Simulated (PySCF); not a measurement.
## Relativistic effects on the NMR shieldings of WO2(NH2)2, H₄N₂O₂W

Geometry:
| atom | x (Å) | y (Å) | z (Å) |
| --- | --- | --- | --- |
| W1 | 0.539 | -0.007 | 0.369 |
| O2 | 0.488 | 0.004 | 2.081 |
| O3 | 2.125 | -0.015 | -0.274 |
| N4 | -0.347 | 1.606 | -0.269 |
| H5 | -0.090 | 2.093 | -1.123 |
| H6 | -1.053 | 2.119 | 0.250 |
| N7 | -0.358 | -1.622 | -0.247 |
| H8 | -1.065 | -2.124 | 0.281 |
| H9 | -0.107 | -2.125 | -1.094 |

Level of theory for the GIAO shieldings: PBE0/pcSseg-1 (x2c-TZVPall-2c with s functions decontracted on W), gas phase, finite nuclei, structure from PBE0-D3(BJ)/def2-SVP (PySCF integrals, density fitting).

Equivalent atoms are averaged.

Isotropic shieldings, scalar-relativistic X2C:
```json
{"atoms": "W1", "σ (ppm)": "765"}
{"atoms": "O2/O3", "σ (ppm)": "-525.9"}
{"atoms": "N4/N7", "σ (ppm)": "151.3"}
{"atoms": "H5/H6/H8/H9", "σ (ppm)": "26.98"}
```

Task: Give the shieldings of the two-component calculation and the changes.

Result: 
```csv
atoms,place against the nearest atom past Zn,spin change,"σ, full (ppm)"
W1,itself,+3336,4101
O2/O3,bonded,-9.3,-535.3
N4/N7,bonded,-22.4,128.9
H5/H6/H8/H9,2 bonds away,-0.30,26.68
```

Spin change: spin–orbit X2C less spin-free X2C; at a heavy nucleus it also holds the spin-dependent field terms, which shield all compounds of the element alike (a few ppm at F already). At H5/H6/H8/H9 (2 bonds away): deshielded by 0.30 ppm, so its chemical shift rises against a spin-free estimate.

Task: How much does spin–orbit coupling lower the total energy, and what happens to the HOMO–LUMO gap?

Result: With screened-nuclear spin–orbit coupling the energy falls by 323.3 eV, nearly all of it in the cores of the heavy atoms; the gap goes from 6.46 to 6.43 eV.

Of two timed runs behind this (inputs of 9 atoms), the shorter took 65 s of wall time and the longer 4.6 min, on one thread of Arm Neoverse V1. The hosts were shared with other jobs.
